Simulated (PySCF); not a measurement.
F2Y (SMILES [F][Y+][F]), charge +1, singlet, geometry from GFN2-xTB (such geometries of metal compounds can be far from the true shape) (the multiplicity is a formal guess) (core potentials on Y); PySCF with CAMB3LYP/def2-SVP.

Starting point, a job that works:

The PySCF input:
```python
from pyscf import gto, scf, dft

mol = gto.M(
    atom='''
Y     0.41674306    0.24807225    0.09704500
F    -1.25593416    0.46747881   -1.26336689
F    -0.54995243   -1.54245858    0.84283855
''',
    basis='def2-svp',
    ecp={'Y': 'def2-svp'},
    charge=1,
    verbose=4,
)

mf = dft.RKS(mol)
mf.xc = 'camb3lyp'
mf.kernel()
mf.analyze()
```

It converges to -237.60408 Eh.

Edit:
```diff
 mf = dft.RKS(mol)
-mf.xc = 'camb3lyp'
+mf.xc = 'cammb3lyp'
 mf.kernel()
```

Question: What does the program do after this edit?

Answer: The functional is misspelt as cammb3lyp. The program stops before any SCF cycle: `KeyError: "LibXCFunctional: name 'CAMMB3LYP' not found."`.

Edit:
```diff
     ecp={'Y': 'def2-svp'},
-    charge=1,
 )
```

Question: Predict the outcome of the edited job.

Answer: The charge was left out. The program stops before any SCF cycle: `RuntimeError: Electron number 29 and spin 0 are not consistent`.

Edit:
```diff
     atom='''
-Y     0.41674306    0.24807225    0.09704500
-F    -1.25593416    0.46747881   -1.26336689
-F    -0.54995243   -1.54245858    0.84283855
+Y     0.78753025    0.46878861    0.18338847
+F    -2.37337159    0.88340692   -2.38741742
+F    -1.03925947   -2.91482427    1.59273403
 ''',
```

Question: What happens when this is run?

Answer: Coordinates in bohr were typed where the program reads ångström. The run doesn't converge: `SCF not converged.`.

Edit:
```diff
 mf.xc = 'camb3lyp'
+mf.grids.level = 0
 mf.kernel()
```

Question: Predict the outcome of the edited job.

Answer: grids.level = 0 is too coarse. The run ends without an error, but with the wrong result: -237.58202 Eh against -237.60408 Eh for the correct input (13.84 kcal/mol). Signs: electrons on the grid 27.995 in place of 28.000.
